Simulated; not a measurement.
Basis-set extrapolation for C5H8O2, SMILES `COC(=O)C1CC1` (PBE0-D4/def2-TZVP geometry, frozen core). Multiplicity 1, RHF reference.

```json
{"": "HF", "def2-TZVPP": "-343.843270", "def2-QZVPP": "-343.858755"}
{"": "MP2 correlation", "def2-TZVPP": "-1.289746", "def2-QZVPP": "-1.379152"}
{"": "CCSD(T) correlation", "def2-TZVPP": "-1.383093", "def2-QZVPP": "not run"}
```

Energies in hartree. Use E(X) = E(∞) + A·exp(−7.88·√X) for Hartree–Fock and E(X) = E(∞) + B·X^(−2.97) for correlation, with X = 3 and 4, and add CCSD(T) minus MP2 of the smaller set to the MP2 limit.

What is the CCSD(T) energy at the basis-set limit?

HF limit: -343.858755 + (-0.015485) × 0.13774 = -343.86089. MP2 limit: -1.379152 + (-0.089406) × 0.74074 = -1.44538. Higher-order term: -1.383093 − (-1.289746) = -0.09335. Total: -345.39962 hartree, 454.9 kJ/mol below CCSD(T)/def2-TZVPP.

Wall times of runs on this molecule (15 atoms): PBE0-D4/def2-TZVPP single point, 2.5 s; PBE0-D4/def2-TZVP vibrational analysis, 4.7 min. They ran on one NVIDIA H100 GPU, with 2 threads of AMD EPYC 7R13. The hosts and some GPUs were shared, and the program was a development build.
